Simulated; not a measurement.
Reaction (ligand exchange at a B–F bond): `COB(F)F` + CH₃OH → `COB(F)OC` + H–F

Isolated molecules relaxed with PBE0-D4/def2-TZVP; ΔE leaves out vibrations. CCSD(T)/CBS adds triple-zeta CCSD(T) − MP2 to the extrapolated MP2 energy (def2 sets, frozen cores). This one scheme is used for every species. DFT in def2-TZVPP. One conformer a species, not always the lowest.

```
             level  ΔE (kJ/mol)
       LDA (SPW92)          8.4
         revPBE-D4         10.5
         r2SCAN-D4         15.2
          BHLYP-D4         13.9
              BLYP         22.0
             BHLYP         19.0
SCS-MP2/def2-TZVPP         12.3
    CCSD/CBS(def2)         10.4
```

Problem. What does CCSD(T)/CBS give? (Best estimate.)

Solution. The program gave: +8.6 kJ/mol. The listed levels differ from it by -0.2, 1.9, 6.6, 5.3, 13.4, 10.4, 3.7, 1.8 kJ/mol.

Problem. What do rigid-rotor, harmonic-oscillator terms from PBE0-D4/def2-TZVP frequencies (298.15 K, 1 bar) make of the CCSD(T)/CBS value? (An estimate is asked.)

Solution. Computed: ΔZPE = -4.7 kJ/mol, ΔH = +6.9 kJ/mol, ΔS = -14 J/(mol·K), ΔG = +10.9 kJ/mol. Modes under 50 cm⁻¹ make the entropy rough.

Largest T1 diagnostic among the species: 0.012.

At CCSD(T), def2-SVP lies +6.8 kJ/mol from the extrapolated value and def2-TZVPP +2.4 kJ/mol. Leaving LDA and LC-ωPBE aside and taking each functional with its dispersion term where it has one, the values, not all of them listed here, spread over 7.6 kJ/mol, from revPBE-D4 to B97M-V. LDA lies −8.9 kJ/mol from PBE without D4.

CCSD(T)/CBS has its own doubt, a few kJ/mol and more with outer-core shells, so smaller differences from it don't rank the levels.

Wall times of runs on species here (2 to 12 atoms): revPBE-D4/def2-TZVPP single point (4 runs), 0.15 to 2.2 s each; PBE-D4/def2-TZVPP single point (4 runs), 0.2 to 2.8 s each; CCSD(T)/def2-SVP single point (4 runs), 0.15 to 8 s each; r2SCAN-D4/def2-TZVPP single point (4 runs), 0.5 to 5 s each; PBE0-D4/def2-TZVP relaxation (4 runs), 0.76 to 98 s each; PBE0-D4/def2-TZVP vibrational analysis (4 runs), 1.2 s to 3.6 min each. They ran on 2 to 4 threads (processor not recorded). The program was a development build.
